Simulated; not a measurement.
Results of a calculation; reference values are marked as such.
Species: the americium ion Am+. Configuration: [Rn] 5f7 7s1.

Code: a radial shooting solver on a logarithmic mesh with Libxc functionals. Model: scalar-relativistic Kohn-Sham, PBE, spin-unpolarised, spherical densities, finite nucleus; Fermi nuclear charge, rms radius 5.9048 fm.

Energy parts (eV):
| part | energy |
|---|---|
| total | -826297.03 |
| kinetic | 983854.57 |
| electron-nucleus | -2102274.86 |
| Hartree | 305729.94 |
| exchange-correlation | -13606.67 |

Orbitals (lengths in bohr, moments of r in powers of bohr; r(90%) holds 90 % of the orbital's charge):
| orbital | occ. | eigenvalue (eV) | <r> | <1/r> | r(90%) | <r^4> |
|---|---|---|---|---|---|---|
| 1s | 2 | -125406.0 | 0.01301 | 130.0 | 0.0242 | 1.650e-07 |
| 2s | 2 | -23746.46 | 0.05460 | 30.67 | 0.0854 | 0.00002222 |
| 2p | 6 | -19515.75 | 0.05131 | 25.17 | 0.0840 | 0.00002089 |
| 3s | 2 | -6061.880 | 0.1409 | 11.27 | 0.207 | 0.0007820 |
| 3p | 6 | -4895.886 | 0.1459 | 9.738 | 0.218 | 0.0009550 |
| 3d | 10 | -3930.340 | 0.1329 | 9.000 | 0.206 | 0.0007405 |
| 4s | 2 | -1577.212 | 0.3041 | 4.932 | 0.435 | 0.01553 |
| 4p | 6 | -1196.607 | 0.3288 | 4.305 | 0.474 | 0.02189 |
| 4d | 10 | -829.6297 | 0.3405 | 3.888 | 0.503 | 0.02723 |
| 4f | 14 | -447.0007 | 0.3338 | 3.548 | 0.515 | 0.02975 |
| 5s | 2 | -358.6332 | 0.6264 | 2.249 | 0.883 | 0.2687 |
| 5p | 6 | -239.0493 | 0.7066 | 1.931 | 1.00 | 0.4471 |
| 5d | 10 | -117.4467 | 0.8243 | 1.610 | 1.20 | 0.8996 |
| 6s | 2 | -57.0123 | 1.387 | 0.9518 | 1.97 | 6.683 |
| 6p | 6 | -29.2083 | 1.740 | 0.7413 | 2.52 | 17.71 |
| 7s | 1 | -9.0196 | 3.725 | 0.3349 | 5.40 | 362.5 |
| 5f | 7 | -8.8199 | 1.344 | 1.014 | 2.21 | 13.32 |

The highest occupied level is 5f at -8.820 eV. The electron density at the nucleus is 8.752e+06 e/bohr^3 (large components only). Summed over all electrons, <r^2> = 72.86 bohr^2, which gives a Langevin (diamagnetic) susceptibility term of -57.7 x 10^-6 cm^3/mol.

The calculation behind this took 0.24 s of wall time on one thread (processor not recorded).
